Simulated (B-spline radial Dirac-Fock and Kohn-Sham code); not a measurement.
**Bk⁺: photoemission with Cu Kα (8047.8 eV) photons**

System: the Bk⁺ ion in the configuration [Rn] 5f9 7p1 (an excited configuration).

The computed values come from an atomic code on a B-spline grid: Dirac-Hartree-Slater photoionisation with all multipoles and Dirac-Fock thresholds. The asymmetry parameter β is from the dipole term alone. Kinetic energies are from the vacuum level. Open shells are spread statistically over j, without multiplet splitting.

The last column is dσ/dΩ = σ/(4π) · [1 + β P₂(cos θ)] at θ = 0° from the polarisation vector of linearly polarised light.

```
subshell  electrons  binding (eV)  kinetic (eV)   σ (kb)     β  dσ/dΩ (kb/sr)
      3s          2        6566.3        1481.5     7.47  1.68           1.59
   3p1/2          2        6160.0        1887.8     11.3  1.38           2.15
   3p3/2          4        4997.5        3050.3     26.2  1.49           5.20
   3d3/2          4        4367.6        3680.2     27.7  1.23           4.91
   3d5/2          6        4141.9        3905.9     35.7  1.24           6.37
      4s          2        1767.5        6280.3     2.62  1.75          0.574
   4p1/2          2        1580.7        6467.1     3.48  1.68          0.744
   4p3/2          4        1266.9        6780.9     7.01  1.72           1.52
   4d3/2          4         971.9        7075.9     5.70  1.43           1.10
   4d5/2          6         915.4        7132.4     7.33  1.31           1.35
   4f5/2          6         525.1        7522.7     1.56  0.95          0.242
   4f7/2          8         510.2        7537.6     1.88  0.90          0.284
      5s          2         417.5        7630.3    0.740  1.76          0.163
   5p1/2          2         340.4        7707.4    0.911  1.71          0.196
   5p3/2          4         262.9        7784.9     1.75  1.76          0.384
   5d3/2          4         147.7        7900.1     1.17  1.45          0.228
   5d5/2          6         136.1        7911.7     1.48  1.32          0.274
   5f5/2       3.86         15.48        8032.3    0.116  0.94         0.0179
   5f7/2       5.14         13.95        8033.9    0.136  0.89         0.0204
      6s          2         70.48        7977.3    0.152  1.77         0.0334
   6p1/2          2         45.89        8001.9    0.157  1.72         0.0339
   6p3/2          4         33.15        8014.6    0.264  1.76         0.0581
   7p1/2       0.33          8.05        8039.8  0.00196  1.72       0.000425
   7p3/2       0.67          7.28        8040.5  0.00339  1.76       0.000745
```

Branching ratios of the spin-orbit partners (statistical value in brackets): 3p 2.32 (2.00), 3d 1.29 (1.50), 4p 2.01 (2.00), 4d 1.29 (1.50), 4f 1.20 (1.33), 5p 1.92 (2.00), 5d 1.27 (1.50), 5f 1.17 (1.33), 6p 1.69 (2.00), 7p 1.73 (2.00).
